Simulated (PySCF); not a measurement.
Isomers of C7H4FNO.

All values: PBE0/pcSseg-1 (PySCF) at GFN2-xTB geometries, gas phase, one conformer each.

Task: Rank by the lowest IAO charge on any atom, lowest value first.
A. `N#CC1=C[C@@H]2O[C@H]1C=C2F`
B. `[O:1]=[C:2]=[N:3][c:4]1[cH:5][cH:6][c:7]([F:8])[cH:9][cH:10]1` with C2–N3–C4–C5 179°
C. `Fc1cc2ccncc2o1`

Result: A (-0.373 e), B (-0.357 e), C (-0.284 e).

All values together:

| SMILES | μ (D) | HOMO (eV) | LUMO (eV) | lowest IAO charge (e) | highest IAO charge (e) | lowest Hirshfeld charge (e) | highest Hirshfeld charge (e) |
| --- | --- | --- | --- | --- | --- | --- | --- |
| Fc1cc2ccncc2o1 | 2.19 | -7.28 | -1.13 | -0.284 (C) | +0.478 (C) | -0.166 (N) | +0.166 (C) |
| O=C=Nc1cccc(F)c1 | 2.06 | -7.22 | -1.04 | -0.353 (O) | +0.530 (C) | -0.186 (O) | +0.253 (C) |
| O=C=Nc1ccc(F)cc1 | 1.00 | -6.98 | -0.94 | -0.357 (O) | +0.525 (C) | -0.190 (O) | +0.248 (C) |
| N#CC1=C[C@@H]2O[C@H]1C=C2F | 2.88 | -7.25 | -2.20 | -0.373 (O) | +0.285 (C) | -0.210 (N) | +0.082 (C) |

Conformers: `[O:1]=[C:2]=[N:3][c:4]1[cH:5][cH:6][cH:7][c:8]([F:9])[cH:10]1` with C2–N3–C4–C5 0°; `[O:1]=[C:2]=[N:3][c:4]1[cH:5][cH:6][c:7]([F:8])[cH:9][cH:10]1` with C2–N3–C4–C5 179°.

Timing: 4 timed runs behind this (PBE0/pcSseg-1 NMR shielding; inputs of 14 atoms) took 31 to 46 s of wall time each, on one thread of Arm Neoverse N1 or Arm Neoverse V1 (where recorded). Some hosts were shared with other jobs.
